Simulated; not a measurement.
Calculated with an electronic-structure code (gas phase, PBE0-D4/def2-TZVP geometries, no zero-point term in ΔE). CCSD(T)/CBS is the MP2 limit (def2-TZVPP, def2-QZVPP) plus CCSD(T) − MP2 in def2-TZVPP, frozen cores. This one scheme is used for every species. Functionals use def2-TZVPP. Each species was taken in one conformer, which may not be the lowest.

Reaction (ligand exchange at the Si–C bond): `BC[SiH](O)F` + CH₃OH → `CO[SiH](O)F` + `BC`

```csv
level,ΔE (kJ/mol)
BHLYP-D4,-108.7
r2SCANh,-99.6
r2SCAN0,-100.7
LC-ωPBE,-95.7
MP2/def2-SVP,-97.5
CCSD/def2-SVP,-98.2
CCSD/def2-TZVPP,-102.6
SCS-MP2/def2-QZVPP,-103.8
```

Problem. What does CCSD(T)/CBS give? (An estimate is asked.)

Solution. The calculation gave: -98.9 kJ/mol. The listed levels differ from it by -9.8, -0.7, -1.8, 3.2, 1.4, 0.7, -3.7, -4.9 kJ/mol.

Problem. What do rigid-rotor, harmonic-oscillator terms from PBE0-D4/def2-TZVP frequencies (298.15 K, 1 bar) make of the CCSD(T)/CBS value? (An estimate is asked.)

Solution. Computed: ΔZPE = -2.4 kJ/mol, ΔH = -100.6 kJ/mol, ΔS = 9 J/(mol·K), ΔG = -103.2 kJ/mol.

Largest T1 diagnostic among the species: 0.012.

In def2-TZVPP, CCSD(T) changes the Hartree–Fock value by +21.0 kJ/mol (the triples alone add +3.0 kJ/mol) and MP2 changes it by +20.6 kJ/mol. From BLYP to BHLYP (50 % exact exchange), in def2-TZVPP and without D4, ΔE moves by −9.8 kJ/mol. Leaving LDA and LC-ωPBE aside and taking each functional with its dispersion term where it has one, the values, not all of them listed here, spread over 23.3 kJ/mol, from BHLYP-D4 to revPBE-D4.

CCSD(T)/CBS has its own doubt, a few kJ/mol and more with outer-core shells, so smaller differences from it don't rank the levels.

Wall times of runs on species here (6 to 11 atoms): revPBE-D4/def2-TZVPP single point (4 runs), 1.1 to 2.2 s each; BHLYP-D4/def2-TZVPP single point (4 runs), 1.3 to 2.9 s each; PBE0-D4/def2-TZVP relaxation (4 runs), 6 to 54 s each; PBE0-D4/def2-TZVP vibrational analysis (4 runs), 29 s to 2.2 min each. They ran on 2 to 4 threads of Arm Neoverse V1 (where recorded). Some hosts were shared with other jobs. The program was a development build.
